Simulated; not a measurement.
Reactions of H₇NOSi₂ (`O[SiH2]N[SiH3]`).

Computed with an electronic-structure code on PBE0-D4/def2-TZVP structures; ΔE is electronic, products minus reactants. CBS: MP2 limit from def2 TZ/QZ plus the TZ coupled-cluster correction, frozen cores. This one scheme is used for every species. Functionals use def2-TZVPP. No spin–orbit coupling; open shells (•) take unrestricted orbitals. For Ga, Ge outer-core shells are correlated without core-valence functions, which leaves a few kJ/mol of doubt a bond. Scalar relativity is left out up to krypton. One conformer a species, not always the lowest. Close contacts that the SMILES don't draw, and that count in the energies: H···B 1.34 Å in `BB[SiH2]O`.

| reaction | ωB97X-V (kJ/mol) | PBE0-D4 (kJ/mol) |
| --- | --- | --- |
| `O[SiH2]N[SiH3]` + `[OH][GeH2][OH]` → `O[SiH2][O][GeH2][OH]` + `N[SiH3]` | -53 | -49 |
| `O[SiH2]N[SiH3]` → `[OH]`• + `[SiH2]N[SiH3]`• | 551 | 531 |
| `O[SiH2]N[SiH3]` + `C=N` → `C=N[SiH2]N[SiH3]` + H₂O | 61 | 55 |
| `O[SiH2]N[SiH3]` + `BB` → `BB[SiH2]O` + `N[SiH3]` | 80 | 49 |
| `O[SiH2]N[SiH3]` + `O[SiH3]` → `[SiH3]N[SiH2]O[SiH3]` + H₂O | -19 | -21 |
| `O[SiH2]N[SiH3]` + H₂ → `[SiH3]N[SiH3]` + H₂O | 88 | 83 |
| `O[SiH2]N[SiH3]` + `[NH2][GaH][OH]` → `[NH2][GaH][O][SiH2]O` + `N[SiH3]` | -59 | -56 |
| `O[SiH2]N[SiH3]` + `N#CN` → `N#CN[SiH2]O` + `N[SiH3]` | 5 | 6 |

(1) Give the CCSD(T)/CBS values in the same order. (An estimate is asked.)

Largest T1 diagnostic: 0.014, for `[SiH2]N[SiH3]`•.

Results:

(1) The calculation gave: -52, 562, 57, 67, -24, 88, -58, 5 kJ/mol.

Wall times of runs on species here (2 to 14 atoms): PBE0-D4/def2-TZVPP single point (19 runs), 0.05 to 6 s each on 2 to 4 threads, plus one NVIDIA H100 GPU for one of the runs; PBE0-D4/def2-TZVP vibrational analysis (15 runs), 0.15 s to 3.5 min each on 2 to 4 threads. They ran on various AMD EPYC, Arm Neoverse and Intel Xeon processors (where recorded). Some hosts and some GPUs were shared, and the program was a development build.
